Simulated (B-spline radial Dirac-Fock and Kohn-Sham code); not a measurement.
The computed values come from a radial atomic solver: the Dirac equation of a negative muon with reduced mass in the field of a spherical finite nucleus, with the Uehling potential to all orders; nuclear polarisation, deformation, hyperfine structure, self-energy, higher-order vacuum polarisation, relativistic recoil and electron screening are left out. The nuclear charge is a Fermi distribution (skin thickness 2.3 fm).

Problem. A muonic atom of atomic mass 223.02 u emits these computed lines: 2p3/2 → 1s1/2 6271 keV, 3d5/2 → 2p3/2 2815 keV, 4f7/2 → 3d5/2 1082 keV, 5g9/2 → 4f7/2 497.7 keV. Which element is it, and what rms charge radius was used?

Solution. Radium (Z = 88, nuclide ²²³Ra); the high transitions hardly feel the nucleus and fix Z. The 2p → 1s line lies 12790 keV below the value for a point nucleus without QED, which for this nuclear model gives a radius near 5.70 fm (5.6973 fm was used).
